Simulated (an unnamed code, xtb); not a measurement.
CHClFSi−: where a starting geometry ends

The starting geometry of this gas-phase singlet has its atoms placed at random.

```yaml
atoms:
  - { symbol: C, position_ang: [-0.6353, 1.2389, -0.8944] }
  - { symbol: Cl, position_ang: [0.5555, -0.6123, -1.6865] }
  - { symbol: F, position_ang: [1.0349, 0.5951, 0.5265] }
  - { symbol: Si, position_ang: [1.2429, -0.7157, 1.1722] }
  - { symbol: H, position_ang: [0.5162, -1.3247, -0.4199] }
```

Q: Guess where an optimisation with r2SCAN-D4/def2-SVPD ends from this start.

A: It ends as `F/[SiH]=[C-]/Cl`. Distances that change by over a tenth: F3–Si4 (1.48 → 1.68 Å). Contacts that open: Cl2–H5 (1.45 → 3.67 Å). Contacts that close: C1–Cl2 (2.34 → 1.86 Å), C1–Si4 (3.41 → 1.74 Å), Si4–H5 (1.85 → 1.51 Å).

The energy falls by 8.24 eV over 21 steps:

```json
{"step": "1", "E − E(last) (eV)": "8.242"}
{"step": "3", "E − E(last) (eV)": "4.901"}
{"step": "5", "E − E(last) (eV)": "3.407"}
{"step": "8", "E − E(last) (eV)": "1.727"}
{"step": "10", "E − E(last) (eV)": "1.315"}
{"step": "12", "E − E(last) (eV)": "0.596"}
{"step": "14", "E − E(last) (eV)": "0.120"}
{"step": "17", "E − E(last) (eV)": "0.002"}
{"step": "19", "E − E(last) (eV)": "0.000"}
{"step": "21", "E − E(last) (eV)": "0.000"}
```

Final geometry (Å):

```xyz
5

C    -0.1266    0.7548   -0.9408
Cl   -0.7121   -0.2620   -2.3849
F     1.4236    0.5363    1.5247
Si    0.8137   -0.2159    0.1535
H     1.3156   -1.6319    0.3453
```

From the same start GFN2-xTB ends elsewhere, in pieces: FHSi + CCl.

From so rough a start the end depends on the optimiser's path, so another program may land elsewhere. The end wasn't checked by frequencies. Run with the unnamed code, 2.2 min on 1 thread of Intel(R) Xeon(R) Processor @ 2.50GHz (Skylake/Cascade Lake) (shared host).
